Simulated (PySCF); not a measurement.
Species: C₄H₁₀GeS.
Bonds: C1–S2, S2–Ge3, Ge3–C4, C4–C5, C5–C6, C4–C6. Hydrogens: H7, H8, H9 on C1; H10, H11 on Ge3; H12 on C4; H13, H14 on C5; H15, H16 on C6.

All values: PBE0/pcSseg-1 and B3LYP/def2-SVPD (PySCF, non-relativistic), on one gas-phase PBE0-D3(BJ)/def2-SVP geometry that isn't relaxed in the solvent. The solvent is an IEF-PCM continuum (Bondi radii, 1.10 Å for H, scaled by 1.2). The model holds no explicit solvent molecules, cavitation or dispersion. Spin–orbit coupling is left out although an atom past zinc is present.

Gas phase at PBE0/pcSseg-1: HOMO -6.63 eV, LUMO 0.48 eV, dipole 2.24 D.

Task: What does the continuum do to the energy, the frontier levels and the dipole at PBE0/pcSseg-1 in benzene and tetrahydrofuran?

Result: 
```csv
solvent,ε,E(solvent) − E(gas) (kcal/mol),polarisation term (kcal/mol),distortion of the solute (kcal/mol),HOMO (eV),LUMO (eV),dipole (D)
benzene,2.271,-1.53,-1.64,0.11,-6.68,0.52,2.59
tetrahydrofuran,7.426,-2.83,-3.24,0.41,-6.75,0.52,2.90
```

The first energy column is the sum of the next two and covers electrostatics alone. From benzene to tetrahydrofuran the lowering changes by a factor 1.85, Onsager's factor (ε − 1)/(2ε + 1) by 1.77 and ε itself by 3.3.

Task: Which radius a makes the point-dipole formula ΔE = −[(ε − 1)/(2ε + 1)]·μ²/a³ give the value in tetrahydrofuran, with the gas-phase dipole?

Result: μ = 0.883 au and |ΔE| = 0.00452 Eh give a = 2.18 Å; the farthest nucleus lies 3.69 Å from the centroid of the nuclei, so such a sphere wouldn't even hold the nuclei. The formula assumes a rigid point dipole at the centre of a sphere.

Task: Which IAO charges (PBE0/pcSseg-1) respond most in benzene (means over atoms taken as equivalent)?

Result: 
| atoms | environment | gas (e) | solvent (e) | change |
| --- | --- | --- | --- | --- |
| S2 | sulfur bonded to C and Ge | -0.164 | -0.183 | -0.019 |
| H7/H8/H9 | methyl hydrogen | +0.155 | +0.159 | +0.004 |
| H13/H15 | methylene hydrogen | +0.149 | +0.152 | +0.003 |
| H12 | methine hydrogen | +0.154 | +0.157 | +0.003 |
| C5/C6 | three-membered-ring carbon | -0.276 | -0.278 | -0.002 |
| H14/H16 | methylene hydrogen | +0.141 | +0.143 | +0.002 |
| Ge3 | germanium bonded to C, S and 2 H | +0.579 | +0.580 | +0.001 |
| C1 | S-methyl carbon | -0.492 | -0.493 | -0.001 |

Task: How do the nuclear quadrupole coupling constants eQVzz/h respond in benzene?

Result: 
```tsv
nucleus	Q (barn)	gas (MHz)	solvent (MHz)	η gas	η solvent
33S at S2	-0.06781	39.68	38.76	0.72	0.73
73Ge at Ge3	-0.196	-47.42	-50.10	0.31	0.28
```

Gas phase at B3LYP/def2-SVPD: HOMO -6.39 eV, LUMO -0.08 eV, dipole 2.16 D.

Task: What does the continuum do to the energy, the frontier levels and the dipole at B3LYP/def2-SVPD in benzene?

Result: 
| solvent | ε | E(solvent) − E(gas) (kcal/mol) | polarisation term (kcal/mol) | distortion of the solute (kcal/mol) | HOMO (eV) | LUMO (eV) | dipole (D) |
| --- | --- | --- | --- | --- | --- | --- | --- |
| benzene | 2.271 | -1.44 | -1.56 | 0.12 | -6.43 | -0.04 | 2.53 |

Task: How does the static polarisability (B3LYP/def2-SVPD, frozen core, with the continuum's full static response) change?

Result: 
```
 medium  isotropic (au)  principal values (au)  ⟨r²⟩ of the electrons (bohr²)
    gas           100.2     83.3, 100.4, 117.0                         1216.4
benzene           116.2     97.1, 117.1, 134.3                         1216.4
```

The isotropic value in benzene is 1.16 times the gas-phase one; no cavity-field correction is applied. ⟨r²⟩ is taken about the centre of nuclear charge.

The values belong to the conformer `[CH3:1][S:2][GeH2:3][CH:4]1[CH2:5][CH2:6]1`: C1–S2–Ge3–C4 -57°, S2–Ge3–C4–C5 91°.

Wall time of the runs with 16 atoms in the input: PBE0/pcSseg-1 NMR shielding (3 runs), 48 to 63 s each; TDDFT B3LYP/def2-SVPD (2 runs), 73 s to 3 min each. They ran on one thread of Arm Neoverse N1. Each time covers all that its run computed. The hosts were shared with other jobs.
